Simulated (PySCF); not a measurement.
Isomers of C5H11O2P.

All values: PBE0/pcSseg-1 (PySCF) at GFN2-xTB geometries, gas phase, one conformer each.

Question: Rank by HOMO–LUMO gap, lowest first.
A. `[CH2:1]=[CH:2][P@@:3](=[O:4])([CH2:5][CH3:6])[CH2:7][OH:8]` with C1–C2–P3–O4 -1°, C2–P3–C5–C6 -74°, C2–P3–C7–O8 175°, P3–C7–O8–H -47°
B. `[CH3:1][O:2][CH2:3][P@@H:4](=[O:5])[CH:6]1[CH2:7][CH2:8]1` with C1–O2–C3–P4 179°, O2–C3–P4–O5 171°, C3–P4–C6–C7 66°
C. `[OH:1][CH2:2][P:3]1[CH2:4][CH2:5][O:6][CH2:7][CH2:8]1` with H–O1–C2–P3 61°, O1–C2–P3–C4 166°, C2–P3–C4–C5 -155°, P3–C4–C5–O6 65°, C4–C5–O6–C7 -66°, C5–O6–C7–C8 66°
D. `[CH3:1][CH2:2][P:3]([CH3:4])[C:5](=[O:6])[O:7][CH3:8]` with C1–C2–P3–C4 -75°, C2–P3–C5–O6 129°, P3–C5–O7–C8 -176°
E. `[CH2:1]=[CH:2][P@@:3]([CH3:4])(=[O:5])[CH2:6][O:7][CH3:8]` with C1–C2–P3–C4 -125°, C2–P3–C6–O7 55°, P3–C6–O7–C8 179°
F. `[CH3:1][O:2][C@@H:3]1[CH2:4][CH2:5][P@@H:6](=[O:7])[CH2:8]1` with C1–O2–C3–C4 -76°, O2–C3–C4–C5 -61°, C3–C4–C5–P6 -30°, C4–C5–P6–O7 -123°, C5–P6–C8–C3 27°

Answer: A (6.57 eV), D (6.75 eV), E (7.05 eV), C (7.38 eV), F (8.16 eV), B (8.52 eV).

Question: Rank by the lowest Hirshfeld charge on any atom, lowest value first.
A. `[CH3:1][CH2:2][P:3]([CH3:4])[C:5](=[O:6])[O:7][CH3:8]` with C1–C2–P3–C4 -75°, C2–P3–C5–O6 129°, P3–C5–O7–C8 -176°
B. `[OH:1][CH2:2][P:3]1[CH2:4][CH2:5][O:6][CH2:7][CH2:8]1` with H–O1–C2–P3 61°, O1–C2–P3–C4 166°, C2–P3–C4–C5 -155°, P3–C4–C5–O6 65°, C4–C5–O6–C7 -66°, C5–O6–C7–C8 66°
C. `[CH2:1]=[C:2]([CH3:3])[P@@:4](=[O:5])([OH:6])[CH2:7][CH3:8]` with C1–C2–P4–O5 4°, C2–P4–O6–H -115°, C2–P4–C7–C8 178°
D. `[CH3:1][CH2:2][P@@:3](=[O:4])([OH:5])[CH:6]1[CH2:7][CH2:8]1` with C1–C2–P3–O4 60°, C2–P3–O5–H -123°, C2–P3–C6–C7 -147°

Answer: D (-0.411 e), C (-0.396 e), A (-0.253 e), B (-0.230 e).

Question: Rank by the lowest IAO charge on any atom, lowest value first.
A. `[OH:1][CH2:2][P:3]1[CH2:4][CH2:5][O:6][CH2:7][CH2:8]1` with H–O1–C2–P3 61°, O1–C2–P3–C4 166°, C2–P3–C4–C5 -155°, P3–C4–C5–O6 65°, C4–C5–O6–C7 -66°, C5–O6–C7–C8 66°
B. `[CH2:1]=[CH:2][P@@:3]([CH3:4])(=[O:5])[CH2:6][O:7][CH3:8]` with C1–C2–P3–C4 -125°, C2–P3–C6–O7 55°, P3–C6–O7–C8 179°
C. `[CH3:1][CH2:2][P:3]([CH3:4])[C:5](=[O:6])[O:7][CH3:8]` with C1–C2–P3–C4 -75°, C2–P3–C5–O6 129°, P3–C5–O7–C8 -176°
D. `[CH3:1][O:2][C@@H:3]1[CH2:4][CH2:5][CH2:6][P@H:7]1=[O:8]` with C1–O2–C3–C4 -174°, O2–C3–C4–C5 -91°, C3–C4–C5–C6 -50°, C4–C5–C6–P7 45°, C5–C6–P7–O8 -151°

Answer: B (-0.931 e), D (-0.911 e), C (-0.610 e), A (-0.540 e).

All values together:

```json
{"SMILES": "C=C[P@@](=O)(O)C(C)C", "μ (D)": "2.31", "HOMO (eV)": "-7.81", "LUMO (eV)": "-0.66", "lowest IAO charge (e)": "-0.921 (O)", "highest IAO charge (e)": "+1.682 (P)", "lowest Hirshfeld charge (e)": "-0.393 (O)", "highest Hirshfeld charge (e)": "+0.476 (P)"}
{"SMILES": "C=C[P@@](C)(=O)COC", "μ (D)": "3.73", "HOMO (eV)": "-7.55", "LUMO (eV)": "-0.49", "lowest IAO charge (e)": "-0.931 (O)", "highest IAO charge (e)": "+1.540 (P)", "lowest Hirshfeld charge (e)": "-0.406 (O)", "highest Hirshfeld charge (e)": "+0.430 (P)"}
{"SMILES": "CCP(C)C(=O)OC", "μ (D)": "2.11", "HOMO (eV)": "-6.83", "LUMO (eV)": "-0.08", "lowest IAO charge (e)": "-0.610 (C)", "highest IAO charge (e)": "+0.471 (P)", "lowest Hirshfeld charge (e)": "-0.253 (O)", "highest Hirshfeld charge (e)": "+0.154 (C)"}
{"SMILES": "C=C[P@@](=O)(CC)CO", "μ (D)": "3.48", "HOMO (eV)": "-7.37", "LUMO (eV)": "-0.80", "lowest IAO charge (e)": "-0.935 (O)", "highest IAO charge (e)": "+1.488 (P)", "lowest Hirshfeld charge (e)": "-0.392 (O)", "highest Hirshfeld charge (e)": "+0.424 (P)"}
{"SMILES": "CCC[P@H](=O)C(C)=O", "μ (D)": "2.19", "HOMO (eV)": "-7.11", "LUMO (eV)": "-1.43", "lowest IAO charge (e)": "-0.925 (O)", "highest IAO charge (e)": "+1.325 (P)", "lowest Hirshfeld charge (e)": "-0.392 (O)", "highest Hirshfeld charge (e)": "+0.400 (P)"}
{"SMILES": "CC[P@@](=O)(O)C1CC1", "μ (D)": "2.75", "HOMO (eV)": "-7.61", "LUMO (eV)": "1.08", "lowest IAO charge (e)": "-0.922 (O)", "highest IAO charge (e)": "+1.697 (P)", "lowest Hirshfeld charge (e)": "-0.411 (O)", "highest Hirshfeld charge (e)": "+0.478 (P)"}
{"SMILES": "CO[C@@H]1CC[P@@H](=O)C1", "μ (D)": "5.40", "HOMO (eV)": "-7.32", "LUMO (eV)": "0.84", "lowest IAO charge (e)": "-0.921 (O)", "highest IAO charge (e)": "+1.404 (P)", "lowest Hirshfeld charge (e)": "-0.420 (O)", "highest Hirshfeld charge (e)": "+0.407 (P)"}
{"SMILES": "C=C(C)[P@@](=O)(O)CC", "μ (D)": "2.69", "HOMO (eV)": "-7.80", "LUMO (eV)": "-0.39", "lowest IAO charge (e)": "-0.920 (O)", "highest IAO charge (e)": "+1.682 (P)", "lowest Hirshfeld charge (e)": "-0.396 (O)", "highest Hirshfeld charge (e)": "+0.476 (P)"}
{"SMILES": "CO[C@@H]1CCC[P@H]1=O", "μ (D)": "3.06", "HOMO (eV)": "-7.04", "LUMO (eV)": "0.92", "lowest IAO charge (e)": "-0.911 (O)", "highest IAO charge (e)": "+1.360 (P)", "lowest Hirshfeld charge (e)": "-0.412 (O)", "highest Hirshfeld charge (e)": "+0.396 (P)"}
{"SMILES": "COC[P@@H](=O)C1CC1", "μ (D)": "4.21", "HOMO (eV)": "-7.53", "LUMO (eV)": "0.99", "lowest IAO charge (e)": "-0.925 (O)", "highest IAO charge (e)": "+1.435 (P)", "lowest Hirshfeld charge (e)": "-0.413 (O)", "highest Hirshfeld charge (e)": "+0.409 (P)"}
{"SMILES": "OCP1CCOCC1", "μ (D)": "1.32", "HOMO (eV)": "-6.82", "LUMO (eV)": "0.56", "lowest IAO charge (e)": "-0.540 (O)", "highest IAO charge (e)": "+0.432 (P)", "lowest Hirshfeld charge (e)": "-0.230 (O)", "highest Hirshfeld charge (e)": "+0.162 (H)"}
{"SMILES": "CP1(=O)CCOCC1", "μ (D)": "3.16", "HOMO (eV)": "-7.46", "LUMO (eV)": "1.06", "lowest IAO charge (e)": "-0.935 (O)", "highest IAO charge (e)": "+1.524 (P)", "lowest Hirshfeld charge (e)": "-0.410 (O)", "highest Hirshfeld charge (e)": "+0.433 (P)"}
```

Conformers: `[CH2:1]=[CH:2][P@@:3](=[O:4])([OH:5])[CH:6]([CH3:7])[CH3:8]` with C1–C2–P3–O4 6°, C2–P3–O5–H -115°, C2–P3–C6–C7 64°; `[CH2:1]=[CH:2][P@@:3]([CH3:4])(=[O:5])[CH2:6][O:7][CH3:8]` with C1–C2–P3–C4 -125°, C2–P3–C6–O7 55°, P3–C6–O7–C8 179°; `[CH3:1][CH2:2][P:3]([CH3:4])[C:5](=[O:6])[O:7][CH3:8]` with C1–C2–P3–C4 -75°, C2–P3–C5–O6 129°, P3–C5–O7–C8 -176°; `[CH2:1]=[CH:2][P@@:3](=[O:4])([CH2:5][CH3:6])[CH2:7][OH:8]` with C1–C2–P3–O4 -1°, C2–P3–C5–C6 -74°, C2–P3–C7–O8 175°, P3–C7–O8–H -47°; `[CH3:1][CH2:2][CH2:3][P@H:4](=[O:5])[C:6]([CH3:7])=[O:8]` with C1–C2–C3–P4 -62°, C2–C3–P4–O5 -47°, C3–P4–C6–C7 101°; `[CH3:1][CH2:2][P@@:3](=[O:4])([OH:5])[CH:6]1[CH2:7][CH2:8]1` with C1–C2–P3–O4 60°, C2–P3–O5–H -123°, C2–P3–C6–C7 -147°; `[CH3:1][O:2][C@@H:3]1[CH2:4][CH2:5][P@@H:6](=[O:7])[CH2:8]1` with C1–O2–C3–C4 -76°, O2–C3–C4–C5 -61°, C3–C4–C5–P6 -30°, C4–C5–P6–O7 -123°, C5–P6–C8–C3 27°; `[CH2:1]=[C:2]([CH3:3])[P@@:4](=[O:5])([OH:6])[CH2:7][CH3:8]` with C1–C2–P4–O5 4°, C2–P4–O6–H -115°, C2–P4–C7–C8 178°; `[CH3:1][O:2][C@@H:3]1[CH2:4][CH2:5][CH2:6][P@H:7]1=[O:8]` with C1–O2–C3–C4 -174°, O2–C3–C4–C5 -91°, C3–C4–C5–C6 -50°, C4–C5–C6–P7 45°, C5–C6–P7–O8 -151°; `[CH3:1][O:2][CH2:3][P@@H:4](=[O:5])[CH:6]1[CH2:7][CH2:8]1` with C1–O2–C3–P4 179°, O2–C3–P4–O5 171°, C3–P4–C6–C7 66°; `[OH:1][CH2:2][P:3]1[CH2:4][CH2:5][O:6][CH2:7][CH2:8]1` with H–O1–C2–P3 61°, O1–C2–P3–C4 166°, C2–P3–C4–C5 -155°, P3–C4–C5–O6 65°, C4–C5–O6–C7 -66°, C5–O6–C7–C8 66°; `[CH3:1][P:2]1(=[O:3])[CH2:4][CH2:5][O:6][CH2:7][CH2:8]1` with C1–P2–C4–C5 166°, P2–C4–C5–O6 -63°, C4–C5–O6–C7 70°, C5–O6–C7–C8 -70°.

Run times: 12 timed runs behind this (PBE0/pcSseg-1 NMR shielding; inputs of 19 atoms) needed 28 s to 1.9 min of wall time each (median 51 s), on one thread of various Arm Neoverse and Intel Xeon processors (where recorded). Some hosts were shared with other jobs.
